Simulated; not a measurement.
One change: `CC[O][AlH2]` becomes `CC(C)[O][AlH2]`.

PBE0-D4/def2-TZVP geometries, multiplicity 1. Each molecule was computed in one conformer, which needn't be the lowest.

| property | `CC[O][AlH2]` |
| --- | --- |
| LUMO energy (ωB97M-V/def2-TZVPP) / eV | 0.62 |
| size of the dipole moment (ωB97M-V/def2-TZVPP) / D | 0.94 |
| HOMO energy (B3LYP/def2-TZVPP) / eV | -7.82 |
| zero-point energy (PBE0-D4/def2-TZVP) / kJ/mol | 220.0 |
| size of the dipole moment (B3LYP/def2-TZVPP) / D | 0.94 |
| HOMO–LUMO gap (PBE/def2-TZVPP) / eV | 4.85 |

(1) Give the same properties after the change, and the shifts. (Estimate.)

## Answers

(1) Computed: 
```
                                          property  `CC(C)[O][AlH2]`  shift
             LUMO energy (ωB97M-V/def2-TZVPP) / eV              0.67   0.05
size of the dipole moment (ωB97M-V/def2-TZVPP) / D              1.19   0.25
               HOMO energy (B3LYP/def2-TZVPP) / eV             -7.62   0.20
    zero-point energy (PBE0-D4/def2-TZVP) / kJ/mol             293.3   73.3
  size of the dipole moment (B3LYP/def2-TZVPP) / D              1.20   0.26
               HOMO–LUMO gap (PBE/def2-TZVPP) / eV              4.76  -0.09
```

With PBE0 the HOMO rises by 0.20 eV and the LUMO rises by 0.06 eV, so the gap narrows by about 0.14 eV. PBE moves the HOMO by 0.15 eV and ωB97M-V by 0.23 eV. The zero-point energy changes by 73.3 kJ/mol with +9 modes. Dipoles are sizes alone; their direction can turn.

B3LYP here is the variant with VWN-RPA as its local correlation; programs differ in this.

Positive LUMOs are unbound, so they and the gaps depend on the basis.

Wall times of runs on species here (11 to 14 atoms): PBE0-D4/def2-TZVPP single point (2 runs), 3.9 s each; B97M-V/def2-TZVPP single point (2 runs), 14 to 15 s each; wB97M-V/def2-TZVPP single point (2 runs), 16 to 19 s each; PBE0-D4/def2-TZVP relaxation (2 runs), 45 to 75 s each; PBE0-D4/def2-TZVP vibrational analysis (2 runs), 3.3 to 4.1 min each. They ran on 2 to 4 threads of Arm Neoverse V1 (where recorded). Some hosts were shared, and the program was a development build.
